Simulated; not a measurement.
IrH(CO)4 (C4HIrO4). Total charge 0; singlet. Geometry PBE-D4/def2-SVP, basis def2-TZVP.

```
run  HOMO (eV)  LUMO (eV)
  A      -6.59      -2.45
  B      -8.85      -0.25
  C      -6.68      -2.13
  D      -7.45      -1.66
  E      -7.66      -1.40
  F      -7.24      -1.89
```

In the def2 sets Ir takes a core potential; there is no spin–orbit coupling. B3LYP takes the VWN-RPA correlation.

Question: The runs used B3LYP, B97M-V, CAM-B3LYP, PBE, PBE0, r2SCANh. Estimate which is which.

Answer: A PBE (0 % exact exchange); B CAM-B3LYP (range-separated); C B97M-V (0 % exact exchange); D B3LYP (20 % exact exchange); E PBE0 (25 % exact exchange); F r2SCANh (10 % exact exchange). Exact exchange lowers occupied and raises empty levels; among semilocal functionals meta-GGAs tend to open the gap a little, and such runs are hard to tell apart. The gap grows from 4.14 eV (PBE) to 8.60 eV (CAM-B3LYP).

Cost: 6 timed runs behind this (inputs of 10 atoms) took 3.3 to 13 s of wall time each (median 6.8 s), on 4 threads of Intel Xeon Platinum 8259CL. The hosts were shared, so the times are rough. The program was a development build.
